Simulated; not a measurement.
**Molecular dynamics of C$_{2}$H$_{6}$O$_{3}$Si**

Input:

```yaml
crystal:
  periodic: [false, false, false]
  atoms:
    - { symbol: O, position_ang: [0.747108, -2.050078, 1.606581] }
    - { symbol: C, position_ang: [0.689105, -1.600697, 0.454044] }
    - { symbol: C, position_ang: [-0.040524, -0.406702, 0.202231] }
    - { symbol: O, position_ang: [-0.566874, 0.015279, 1.603647] }
    - { symbol: Si, position_ang: [0.198319, 0.948262, -1.036804] }
    - { symbol: O, position_ang: [-1.24232, 1.65831, -1.475414] }
    - { symbol: H, position_ang: [1.190702, -2.109497, -0.393553] }
    - { symbol: H, position_ang: [-1.2003, -0.502994, 0.769415] }
    - { symbol: H, position_ang: [-0.122457, -0.770523, 2.088969] }
    - { symbol: H, position_ang: [1.116049, 2.003634, -0.505107] }
    - { symbol: H, position_ang: [0.775316, 0.270755, -2.230239] }
    - { symbol: H, position_ang: [-1.467224, 2.489252, -1.049571] }
basis:
  gaussian: { orbitals: def2-SVP }
hamiltonian:
  xc: pbe0
md:
  timestep: 0.5
  n_steps: 118
  ensemble: nve
  temperature: 100.0
  initial_velocities: maxwell_boltzmann
  seed: 7850
```

Command:

```bash
$ dft run input.yaml --threads 2 --pin off --max-ram 3072MiB --backend cpu --events-out ev --progress --plain --runs-dir out
```

It starts at the highest image of a converged band. Of that band: Neighbouring images differ by up to 2.2 eV, so the band resolves the path poorly. A vibrational analysis at the climbing image gives 2 clearly imaginary modes (1599i, 42i cm⁻¹): a point of higher order, so a lower path passes nearby.

Output, in part (one step line in 2, the closing report, with atoms numbered from 0):

```
md step     0: t =     0.00 fs  T =   100.0 K  F+E_penalty+E_count = -16167.18227551 eV  E_kin = 0.129260 eV  conserved = -16167.05301551 eV  (30 SCF iters)
md step     2: t =     1.00 fs  T =    95.1 K  F+E_penalty+E_count = -16167.17590540 eV  E_kin = 0.122986 eV  conserved = -16167.05291894 eV  (32 SCF iters)
md step     4: t =     2.00 fs  T =    84.2 K  F+E_penalty+E_count = -16167.16155509 eV  E_kin = 0.108831 eV  conserved = -16167.05272414 eV  (32 SCF iters)
md step     6: t =     3.00 fs  T =    76.1 K  F+E_penalty+E_count = -16167.15102107 eV  E_kin = 0.098430 eV  conserved = -16167.05259061 eV  (32 SCF iters)
md step     8: t =     4.00 fs  T =    77.6 K  F+E_penalty+E_count = -16167.15284085 eV  E_kin = 0.100288 eV  conserved = -16167.05255241 eV  (32 SCF iters)
md step    10: t =     5.00 fs  T =    90.9 K  F+E_penalty+E_count = -16167.17006804 eV  E_kin = 0.117547 eV  conserved = -16167.05252059 eV  (32 SCF iters)
md step    12: t =     6.00 fs  T =   118.1 K  F+E_penalty+E_count = -16167.20513545 eV  E_kin = 0.152700 eV  conserved = -16167.05243514 eV  (32 SCF iters)
md step    14: t =     7.00 fs  T =   163.3 K  F+E_penalty+E_count = -16167.26348150 eV  E_kin = 0.211145 eV  conserved = -16167.05233634 eV  (32 SCF iters)
md step    16: t =     8.00 fs  T =   231.7 K  F+E_penalty+E_count = -16167.35179327 eV  E_kin = 0.299489 eV  conserved = -16167.05230389 eV  (32 SCF iters)
md step    18: t =     9.00 fs  T =   326.0 K  F+E_penalty+E_count = -16167.47380400 eV  E_kin = 0.421377 eV  conserved = -16167.05242749 eV  (29 SCF iters)
md step    20: t =    10.00 fs  T =   443.3 K  F+E_penalty+E_count = -16167.62566101 eV  E_kin = 0.572957 eV  conserved = -16167.05270383 eV  (31 SCF iters)
md step    22: t =    11.00 fs  T =   574.3 K  F+E_penalty+E_count = -16167.79541045 eV  E_kin = 0.742360 eV  conserved = -16167.05305092 eV  (31 SCF iters)
md step    24: t =    12.00 fs  T =   704.3 K  F+E_penalty+E_count = -16167.96414749 eV  E_kin = 0.910439 eV  conserved = -16167.05370889 eV  (31 SCF iters)
md step    26: t =    13.00 fs  T =   806.9 K  F+E_penalty+E_count = -16168.09747910 eV  E_kin = 1.042998 eV  conserved = -16167.05448145 eV  (31 SCF iters)
md step    28: t =    14.00 fs  T =   857.9 K  F+E_penalty+E_count = -16168.16329292 eV  E_kin = 1.108876 eV  conserved = -16167.05441733 eV  (31 SCF iters)
md step    30: t =    15.00 fs  T =   869.9 K  F+E_penalty+E_count = -16168.17799995 eV  E_kin = 1.124453 eV  conserved = -16167.05354733 eV  (31 SCF iters)
md step    32: t =    16.00 fs  T =   889.0 K  F+E_penalty+E_count = -16168.20203629 eV  E_kin = 1.149109 eV  conserved = -16167.05292755 eV  (31 SCF iters)
md step    34: t =    17.00 fs  T =   945.7 K  F+E_penalty+E_count = -16168.27698839 eV  E_kin = 1.222402 eV  conserved = -16167.05458642 eV  (31 SCF iters)
md step    36: t =    18.00 fs  T =   969.0 K  F+E_penalty+E_count = -16168.31334258 eV  E_kin = 1.252517 eV  conserved = -16167.06082519 eV  (30 SCF iters)
md step    38: t =    19.00 fs  T =   775.1 K  F+E_penalty+E_count = -16168.06049680 eV  E_kin = 1.001896 eV  conserved = -16167.05860036 eV  (31 SCF iters)
md step    40: t =    20.00 fs  T =   603.3 K  F+E_penalty+E_count = -16167.82558564 eV  E_kin = 0.779821 eV  conserved = -16167.04576415 eV  (31 SCF iters)
md step    42: t =    21.00 fs  T =   818.3 K  F+E_penalty+E_count = -16168.12037117 eV  E_kin = 1.057682 eV  conserved = -16167.06268877 eV  (31 SCF iters)
md step    44: t =    22.00 fs  T =   875.6 K  F+E_penalty+E_count = -16168.19255936 eV  E_kin = 1.131802 eV  conserved = -16167.06075785 eV  (30 SCF iters)
md step    46: t =    23.00 fs  T =   693.0 K  F+E_penalty+E_count = -16167.95040043 eV  E_kin = 0.895719 eV  conserved = -16167.05468159 eV  (30 SCF iters)
md step    48: t =    24.00 fs  T =   511.4 K  F+E_penalty+E_count = -16167.71240132 eV  E_kin = 0.661096 eV  conserved = -16167.05130492 eV  (30 SCF iters)
md step    50: t =    25.00 fs  T =   495.3 K  F+E_penalty+E_count = -16167.69013239 eV  E_kin = 0.640215 eV  conserved = -16167.04991692 eV  (29 SCF iters)
md step    52: t =    26.00 fs  T =   709.1 K  F+E_penalty+E_count = -16167.96826661 eV  E_kin = 0.916636 eV  conserved = -16167.05163022 eV  (30 SCF iters)
md step    54: t =    27.00 fs  T =  1059.4 K  F+E_penalty+E_count = -16168.42869516 eV  E_kin = 1.369353 eV  conserved = -16167.05934194 eV  (30 SCF iters)
md step    56: t =    28.00 fs  T =  1206.2 K  F+E_penalty+E_count = -16168.62803978 eV  E_kin = 1.559078 eV  conserved = -16167.06896145 eV  (30 SCF iters)
md step    58: t =    29.00 fs  T =   967.5 K  F+E_penalty+E_count = -16168.29720991 eV  E_kin = 1.250640 eV  conserved = -16167.04656969 eV  (29 SCF iters)
md step    60: t =    30.00 fs  T =  1152.2 K  F+E_penalty+E_count = -16168.54551015 eV  E_kin = 1.489385 eV  conserved = -16167.05612504 eV  (29 SCF iters)
md step    62: t =    31.00 fs  T =  1493.0 K  F+E_penalty+E_count = -16168.99895863 eV  E_kin = 1.929819 eV  conserved = -16167.06913993 eV  (30 SCF iters)
md step    64: t =    32.00 fs  T =  1351.3 K  F+E_penalty+E_count = -16168.80549384 eV  E_kin = 1.746717 eV  conserved = -16167.05877696 eV  (30 SCF iters)
md step    66: t =    33.00 fs  T =  1028.6 K  F+E_penalty+E_count = -16168.38242198 eV  E_kin = 1.329606 eV  conserved = -16167.05281583 eV  (30 SCF iters)
md step    68: t =    34.00 fs  T =   807.7 K  F+E_penalty+E_count = -16168.09510682 eV  E_kin = 1.044070 eV  conserved = -16167.05103647 eV  (30 SCF iters)
md step    70: t =    35.00 fs  T =   782.5 K  F+E_penalty+E_count = -16168.06299077 eV  E_kin = 1.011448 eV  conserved = -16167.05154297 eV  (30 SCF iters)
md step    72: t =    36.00 fs  T =   923.3 K  F+E_penalty+E_count = -16168.24816817 eV  E_kin = 1.193482 eV  conserved = -16167.05468647 eV  (31 SCF iters)
md step    74: t =    37.00 fs  T =  1070.8 K  F+E_penalty+E_count = -16168.44608488 eV  E_kin = 1.384154 eV  conserved = -16167.06193091 eV  (31 SCF iters)
md step    76: t =    38.00 fs  T =   941.7 K  F+E_penalty+E_count = -16168.28193862 eV  E_kin = 1.217287 eV  conserved = -16167.06465195 eV  (27 SCF iters)
md step    78: t =    39.00 fs  T =   643.6 K  F+E_penalty+E_count = -16167.87359300 eV  E_kin = 0.831980 eV  conserved = -16167.04161327 eV  (31 SCF iters)
md step    80: t =    40.00 fs  T =   943.5 K  F+E_penalty+E_count = -16168.27937882 eV  E_kin = 1.219508 eV  conserved = -16167.05987103 eV  (30 SCF iters)
md step    82: t =    41.00 fs  T =  1281.5 K  F+E_penalty+E_count = -16168.72429122 eV  E_kin = 1.656413 eV  conserved = -16167.06787831 eV  (31 SCF iters)
md step    84: t =    42.00 fs  T =  1165.9 K  F+E_penalty+E_count = -16168.56432179 eV  E_kin = 1.507064 eV  conserved = -16167.05725811 eV  (31 SCF iters)
md step    86: t =    43.00 fs  T =   944.9 K  F+E_penalty+E_count = -16168.27326135 eV  E_kin = 1.221371 eV  conserved = -16167.05188986 eV  (31 SCF iters)
md step    88: t =    44.00 fs  T =   877.8 K  F+E_penalty+E_count = -16168.18554153 eV  E_kin = 1.134615 eV  conserved = -16167.05092645 eV  (31 SCF iters)
md step    90: t =    45.00 fs  T =  1018.7 K  F+E_penalty+E_count = -16168.36934447 eV  E_kin = 1.316708 eV  conserved = -16167.05263644 eV  (31 SCF iters)
md step    92: t =    46.00 fs  T =  1278.0 K  F+E_penalty+E_count = -16168.70965858 eV  E_kin = 1.651944 eV  conserved = -16167.05771415 eV  (30 SCF iters)
md step    94: t =    47.00 fs  T =  1405.7 K  F+E_penalty+E_count = -16168.88453443 eV  E_kin = 1.816995 eV  conserved = -16167.06753906 eV  (28 SCF iters)
md step    96: t =    48.00 fs  T =  1074.6 K  F+E_penalty+E_count = -16168.44975902 eV  E_kin = 1.389064 eV  conserved = -16167.06069509 eV  (31 SCF iters)
md step    98: t =    49.00 fs  T =   791.3 K  F+E_penalty+E_count = -16168.06423521 eV  E_kin = 1.022859 eV  conserved = -16167.04137572 eV  (31 SCF iters)
md step   100: t =    50.00 fs  T =  1086.9 K  F+E_penalty+E_count = -16168.47475488 eV  E_kin = 1.404940 eV  conserved = -16167.06981446 eV  (31 SCF iters)
md step   102: t =    51.00 fs  T =  1041.2 K  F+E_penalty+E_count = -16168.40642174 eV  E_kin = 1.345816 eV  conserved = -16167.06060624 eV  (31 SCF iters)
md step   104: t =    52.00 fs  T =   752.5 K  F+E_penalty+E_count = -16168.02424415 eV  E_kin = 0.972700 eV  conserved = -16167.05154381 eV  (31 SCF iters)
md step   106: t =    53.00 fs  T =   606.4 K  F+E_penalty+E_count = -16167.83391630 eV  E_kin = 0.783877 eV  conserved = -16167.05003882 eV  (32 SCF iters)
md step   108: t =    54.00 fs  T =   695.3 K  F+E_penalty+E_count = -16167.95025488 eV  E_kin = 0.898698 eV  conserved = -16167.05155647 eV  (31 SCF iters)
md step   110: t =    55.00 fs  T =   955.5 K  F+E_penalty+E_count = -16168.28928163 eV  E_kin = 1.235117 eV  conserved = -16167.05416467 eV  (30 SCF iters)
md step   112: t =    56.00 fs  T =  1246.8 K  F+E_penalty+E_count = -16168.67366646 eV  E_kin = 1.611609 eV  conserved = -16167.06205775 eV  (30 SCF iters)
md step   114: t =    57.00 fs  T =  1247.3 K  F+E_penalty+E_count = -16168.68014655 eV  E_kin = 1.612267 eV  conserved = -16167.06787973 eV  (29 SCF iters)
md step   116: t =    58.00 fs  T =  1008.0 K  F+E_penalty+E_count = -16168.34551038 eV  E_kin = 1.303003 eV  conserved = -16167.04250743 eV  (30 SCF iters)
md step   118: t =    59.00 fs  T =  1292.2 K  F+E_penalty+E_count = -16168.73632666 eV  E_kin = 1.670317 eV  conserved = -16167.06601007 eV  (29 SCF iters)
Total energy: -16168.73635255 eV, -594.1901013933 hartree
Atom 0 at     0.843591    -2.298454     1.546330 Å, force     4.091454    -0.137893    -3.481969 eV/Å
Atom 1 at     0.722979    -1.473882     0.449428 Å, force    -0.343080     1.594614     0.385823 eV/Å
Atom 2 at     0.005138    -0.266059     0.441618 Å, force     1.964481    -2.148454    -3.223113 eV/Å
Atom 3 at    -0.703479     0.184762     1.449643 Å, force    -2.207777     1.470865     2.423709 eV/Å
Atom 4 at     0.185069     0.887626    -1.034780 Å, force     0.744912     0.232147     0.395835 eV/Å
Atom 5 at    -1.269823     1.622815    -1.406908 Å, force    -0.180421    -0.162207     0.145264 eV/Å
Atom 6 at     1.331369    -1.833677    -0.400651 Å, force    -0.325621     0.534572     0.168264 eV/Å
Atom 7 at    -1.351176     0.934135     1.259825 Å, force     1.493720    -1.638092    -0.159954 eV/Å
Atom 8 at     0.054300    -2.132639     1.903780 Å, force    -5.075533     0.599344     3.508511 eV/Å
Atom 9 at     1.093378     1.995954    -0.545236 Å, force    -0.092577    -0.065456    -0.166865 eV/Å
Atom 10 at     0.821096     0.266418    -2.222932 Å, force     0.019170    -0.248599    -0.053995 eV/Å
Atom 11 at    -1.162097     2.468526    -1.855379 Å, force    -0.088727    -0.030841     0.058492 eV/Å
Dipole moment:    -0.284346     0.450312    -0.214743 e Å
```

The run went to its last step. The conserved energy stayed within 1.4 meV per atom of its start (net change -1.1 meV per atom), so the integration is sound. The kinetic energy rose, since the run started high on the potential surface and went downhill. A run of 0.059 ps of so small a system gives no equilibrium averages. The orbitals stay closed-shell, which can raise the energy where a bond breaks towards radicals; this wasn't checked here.

Between its relaxed ends the band would form O1–H9, O4–H8 and break C3–H8, O4–H9. These pairs go: O1–H9 1.62 → 0.88 Å, O4–H8 1.17 → 1.01 Å, C3–H8 1.29 → 1.99 Å, O4–H9 1.02 → 2.48 Å. In the last frame they stand as after the step (other bonds may differ from the relaxed reactants and products). It ends as one piece, C2H6O3Si. Pairs count as bonded within 1.25 times the sum of covalent radii (0.12 Å more for H–H).

Last frame:

```xyz
12
Properties=species:S:1:pos:R:3
O 0.844 -2.299 1.546
C 0.723 -1.474 0.449
C 0.005 -0.266 0.442
O -0.704 0.185 1.450
Si 0.185 0.888 -1.035
O -1.270 1.623 -1.407
H 1.331 -1.834 -0.401
H -1.351 0.934 1.260
H 0.054 -2.133 1.904
H 1.093 1.996 -0.545
H 0.821 0.266 -2.223
H -1.162 2.469 -1.855
```

The run took 7.1 min on 2 threads of Intel(R) Xeon(R) Platinum 8259CL CPU @ 2.50GHz (Skylake/Cascade Lake), on a shared host, peak memory 0.29 GiB.
